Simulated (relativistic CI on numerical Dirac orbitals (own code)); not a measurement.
## Electric-dipole transitions in Th LXXXIII

Computed by Dirac-Coulomb-Breit CI, separate exchange-only KLI orbitals for each configuration, model QED (radiative potential, 1s self-energy scaled to tabulated hydrogen-like ionisation energies), unscaled Slater integrals (own radial code, finite nucleus).

CI space (outside the closed core 1s2): 2s²2p⁴, 2s2p⁵, 2p⁶, 2s²2p³3s, 2s²2p³3p, 2p⁵3s, 2s²2p³3d, 2p⁵3p, 2p⁵3d, 2s2p⁴3s, 2s2p⁴3p, 2s2p⁴3d, 2s²2p³4s, 2s²2p³4p, 2s²2p³4d, 2s²2p³4f, 2s²2p²3s², 2s²2p²3s3p, 2s²2p³5s, 2s²2p²3s3d, 2s²2p³5p, 2s²2p²3p², 2s²2p³5d, 2s²2p³5f, 2s²2p³5g, 2s2p⁴4s, 2s²2p²3p3d, 2s2p⁴4p, 2s2p⁴4d, 2s2p³3s², 2s2p⁴4f, 2s²2p²3d², 2s2p³3s3p, 2s2p³3s3d, 2s2p³3p², 2s2p³3p3d. Levels of other configurations are missing.

```tsv
λ vac (nm)	Lower	Upper	A (s⁻¹)	gf	Branching (%)
0.06998	2s²2p⁴ ¹D2 [4]	2s²2p³3d ³F°3 [200]	3.28e+15	1.69e+00	99.7
0.07018	2s²2p⁴ ³P2 [1]	2s²2p³3d ³D°2 [67]	4.05e+15	1.50e+00	95.7
0.07020	2s²2p⁴ ³P2 [1]	2s²2p³3d ³F°3 [66]	3.69e+15	1.91e+00	96.1
0.08605	2s²2p⁴ ¹D2 [4]	2s²2p³3d ³F°3 [84]	2.43e+15	1.89e+00	100.0
0.08608	2s²2p⁴ ³P0 [7]	2s²2p³3d ³D°1 [209]	6.73e+15	2.24e+00	99.9
0.08614	2s2p⁵ ³P°2 [5]	2s2p⁴3d ³D3 [115]	3.00e+15	2.34e+00	96.1
0.08620	2s2p⁵ ³P°1 [9]	2s2p⁴3d ³D2 [262]	5.17e+15	2.88e+00	96.9
0.08633	2s²2p⁴ ¹D2 [4]	2s²2p³3d ¹D°2 [80]	4.32e+15	2.41e+00	96.6
0.08634	2s²2p⁴ ³P1 [3]	2s²2p³3d ³D°2 [77]	4.03e+15	2.25e+00	93.6
0.08634	2s²2p⁴ ¹D2 [4]	2s²2p³3d ¹F°3 [79]	3.84e+15	3.01e+00	99.6
0.08637	2s²2p⁴ ³P2 [1]	2s²2p³3d ³D°3 [25]	5.28e+15	4.13e+00	100.0
0.08648	2s²2p⁴ ³P2 [1]	2s²2p³3d ³D°2 [24]	2.34e+15	1.31e+00	99.9
0.08661	2s2p⁵ ¹P°1 [6]	2s2p⁴3d ¹D2 [118]	5.41e+15	3.04e+00	93.8
0.08673	2s2p⁵ ³P°2 [5]	2s2p⁴3d ³P2 [112]	4.27e+15	2.41e+00	92.6
0.08678	2p⁶ ¹S0 [10]	2p⁵3d ¹P°1 [340]	6.78e+15	2.30e+00	96.4
0.08683	2s2p⁵ ³P°2 [5]	2s2p⁴3d ³D3 [110]	3.06e+15	2.42e+00	98.0
0.25265	2s²2p³3d ³D°2 [19]	2s²2p³4f ³F3 [131]	5.37e+14	3.60e+00	74.3
0.25303	2s²2p³3d ³F°3 [20]	2s²2p³4f ³G4 [132]	6.46e+14	5.58e+00	91.7
0.26279	2s²2p³3d ³F°4 [23]	2s²2p³4f ³G5 [136]	6.69e+14	7.62e+00	99.6
0.26476	2s²2p³3d ³D°3 [25]	2s²2p³4f ³F4 [135]	6.01e+14	5.69e+00	85.2
```

Terms are leading LS components. Brackets give the number of a level in order of energy, since labels repeat. The list gives strong lines, with weight on those to low levels, without lines whose two gauges differ by over a factor of 2.5, among the lowest 400 of 1883 levels, so that lines to higher ones, which can be the strongest, are missing. Levels whose partners in the same complex of configurations lie outside the list can be far off, and so can their lines. Rates are taken at the computed energies, electric ones in the length gauge.

At this charge energies of transitions that change n are usually good to better than 1 %, and those within a shell (Δn = 0) to a few per cent.

LS names give the leading component of a level, which can be under half, so a name can repeat, a term be missing and a line seem to break the LS rules.

Timing: the calculation behind this took 4.5 s on one thread (processor not recorded).
